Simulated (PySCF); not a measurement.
C6H7F3Ge.
Z-matrix (Å and degrees, PBE0-D3(BJ)/def2-SVP geometry), rows numbered from 1:
```
F 
C   1  1.3150
F   2  1.3068  1  111.72
C   2  1.3346  1  122.15  3  -179.99
F   4  1.3426  2  117.71  1   179.97
Ge  4  1.9539  2  123.57  1     0.36
C   6  1.9679  4  112.36  2    54.99
C   7  1.5034  6  102.41  4  -112.72
C   8  1.3414  7  120.60  6    -2.47
C   9  1.5034  8  120.65  7    -0.25
H   6  1.5352  4  105.75  2  -177.07
H   7  1.1026  6  111.67  4     7.28
H   7  1.1028  6  112.31  4   126.88
H   8  1.0959  7  119.16  6   177.38
H   9  1.0959  8  120.22  7   179.79
H  10  1.1030  6  112.05  4  -127.28
H  10  1.1024  6  111.98  4    -7.67
```

Method used: TDDFT wB97X-D/def2-SVPD, vertical, gas phase, core orbitals frozen in the response (PySCF). Relativistic effects, spin–orbit coupling among them, are left out although an element past zinc is present.

Kohn–Sham orbitals with the atoms that hold most of them (Löwdin shares over 4%, at most four atoms; ? is withheld):

```csv
orbital,ε (eV),atoms
HOMO-3,-10.93,"Ge6 23%, C7 13%, C10 12%, H11 10%"
HOMO-2,-10.49,"C10 20%, Ge6 19%, C7 18%, C4 9%"
HOMO-1,-9.13,"C4 26%, C2 24%, F5 11%, F1 9%"
HOMO,-9.12,"C8 33%, C9 33%, C10 8%, C7 8%"
LUMO,1.57,?
LUMO+1,1.98,"Ge6 32%, C2 9%, H11 7%, C8 6%"
LUMO+2,2.08,"C8 32%, C9 32%, C7 7%, C10 7%"
```

Which atoms hold the LUMO, and with what shares?

C2 (bonded to C and 2 F) 22%; C4 (bonded to C, F and Ge) 20%; Ge6 (bonded to 3 C and H) 19%; F5 (bonded to C) 6%. By element: carbon 42% or more, germanium 19%, fluorine 6% or more.

The HOMO–LUMO gap is 10.69 eV. Where does the response calculation put the lowest singlet, and from which orbitals?

S1 is at 6.50 eV (f = 0.0035), 4.20 eV below the gap, made of HOMO-1→LUMO+3 (79%). Without the coupling terms of the response equations the lowest excitation would equal the gap.

Next come S2 at 6.77 eV (f 0.220), HOMO-1→LUMO (95%); S3 at 6.92 eV (f 0.018), HOMO→LUMO (89%); S4 at 6.99 eV (f 0.023), HOMO→LUMO+1 (69%), HOMO→LUMO+3 (16%); S5 at 7.09 eV (f 0.034), HOMO→LUMO+2 (38%), HOMO-1→LUMO+1 (24%), HOMO-1→LUMO+2 (12%).

Löwdin shares depend on the basis, the more so with diffuse functions.

Hardware: an Arm Neoverse V2 with one thread, shared host with 192 logical CPUs at a one-minute load of 45. Cost: 5.8 min of wall time (grids of density and orbitals included), 1.3 GiB resident at most.

One conformer stands for the species.
